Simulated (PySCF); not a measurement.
# A survey of ¹⁵N NMR shifts

PySCF 2.14 calculation with geometry from GFN2-xTB and shieldings: GIAO PBE0/pcSseg-1; one computed conformer, one averaged value for each set of equivalent atoms, gas phase, relativity neglected.

Shieldings were converted by a linear fit to measured shifts: ¹⁵N: δ = -148.07 − 0.921σ (rms 6.3 ppm, 71 shifts vs CH3NO2, solution or neat liquid). Occasional misses reach two or three times the rms, and more in compound classes unlike the fitted ones.

Give the ¹⁵N shifts of `CC(C)(C)n1nccn1`, `CO[C@H]1CCC(C#N)=CO1`, `CCc1nnn(C)c1C`, `CC(C)(C)c1cn[nH]n1`, `CCCn1ncc(C)n1`, `CC(C)(C)n1ccnn1`, `C=C(F)c1cncs1`, `CC(C)Cn1cnnc1`, `CCc1nn(C)nc1C`, `CCCCn1nccn1`.

Results:


| compound | environment | δ (ppm) |
| --- | --- | --- |
| [CH3:1][C:2]([CH3:3])([CH3:4])[n:5]1[n:6][cH:7][cH:8][n:9]1 | N6/9: pyridine-type nitrogen of an azole (×2) | -66.6 |
| [CH3:1][C:2]([CH3:3])([CH3:4])[n:5]1[n:6][cH:7][cH:8][n:9]1 | N5: pyrrole-type ring nitrogen | -121.0 |
| CO[C@H]1CCC(C#N)=CO1 | nitrile nitrogen | -104.8 |
| [CH3:1][CH2:2][c:3]1[n:4][n:5][n:6]([CH3:7])[c:8]1[CH3:9] | N5: pyridine-type nitrogen of an azole | -27.4 |
| [CH3:1][CH2:2][c:3]1[n:4][n:5][n:6]([CH3:7])[c:8]1[CH3:9] | N4: pyridine-type nitrogen of an azole | -42.6 |
| [CH3:1][CH2:2][c:3]1[n:4][n:5][n:6]([CH3:7])[c:8]1[CH3:9] | N6: pyrrole-type ring nitrogen | -156.0 |
| [CH3:1][C:2]([CH3:3])([CH3:4])[c:5]1[cH:6][n:7][nH:8][n:9]1 | N7: pyridine-type nitrogen of an azole | -59.5 |
| [CH3:1][C:2]([CH3:3])([CH3:4])[c:5]1[cH:6][n:7][nH:8][n:9]1 | N9: pyridine-type nitrogen of an azole | -65.5 |
| [CH3:1][C:2]([CH3:3])([CH3:4])[c:5]1[cH:6][n:7][nH:8][n:9]1 | N8: pyrrole-type ring nitrogen | -153.2 |
| [CH3:1][CH2:2][CH2:3][n:4]1[n:5][cH:6][c:7]([CH3:8])[n:9]1 | N9: pyridine-type nitrogen of an azole | -58.4 |
| [CH3:1][CH2:2][CH2:3][n:4]1[n:5][cH:6][c:7]([CH3:8])[n:9]1 | N5: pyridine-type nitrogen of an azole | -62.0 |
| [CH3:1][CH2:2][CH2:3][n:4]1[n:5][cH:6][c:7]([CH3:8])[n:9]1 | N4: pyrrole-type ring nitrogen | -136.9 |
| [CH3:1][C:2]([CH3:3])([CH3:4])[n:5]1[cH:6][cH:7][n:8][n:9]1 | N9: pyridine-type nitrogen of an azole | -26.8 |
| [CH3:1][C:2]([CH3:3])([CH3:4])[n:5]1[cH:6][cH:7][n:8][n:9]1 | N8: pyridine-type nitrogen of an azole | -34.9 |
| [CH3:1][C:2]([CH3:3])([CH3:4])[n:5]1[cH:6][cH:7][n:8][n:9]1 | N5: pyrrole-type ring nitrogen | -127.9 |
| C=C(F)c1cncs1 | pyridine-type nitrogen of an azole | -60.9 |
| [CH3:1][CH:2]([CH3:3])[CH2:4][n:5]1[cH:6][n:7][n:8][cH:9]1 | N7/8: pyridine-type nitrogen of an azole (×2) | -53.6 |
| [CH3:1][CH:2]([CH3:3])[CH2:4][n:5]1[cH:6][n:7][n:8][cH:9]1 | N5: pyrrole-type ring nitrogen | -209.2 |
| [CH3:1][CH2:2][c:3]1[n:4][n:5]([CH3:6])[n:7][c:8]1[CH3:9] | N7: pyridine-type nitrogen of an azole | -58.4 |
| [CH3:1][CH2:2][c:3]1[n:4][n:5]([CH3:6])[n:7][c:8]1[CH3:9] | N4: pyridine-type nitrogen of an azole | -59.9 |
| [CH3:1][CH2:2][c:3]1[n:4][n:5]([CH3:6])[n:7][c:8]1[CH3:9] | N5: pyrrole-type ring nitrogen | -155.9 |
| [CH3:1][CH2:2][CH2:3][CH2:4][n:5]1[n:6][cH:7][cH:8][n:9]1 | N6/9: pyridine-type nitrogen of an azole (×2) | -60.5 |
| [CH3:1][CH2:2][CH2:3][CH2:4][n:5]1[n:6][cH:7][cH:8][n:9]1 | N5: pyrrole-type ring nitrogen | -134.6 |

Timing: 10 timed runs behind this (PBE0/pcSseg-1 NMR shielding; inputs of 12 to 20 atoms) took 34 s to 1.9 min of wall time each (median 42 s), on one thread of various Arm Neoverse processors (where recorded). Some hosts were shared with other jobs.
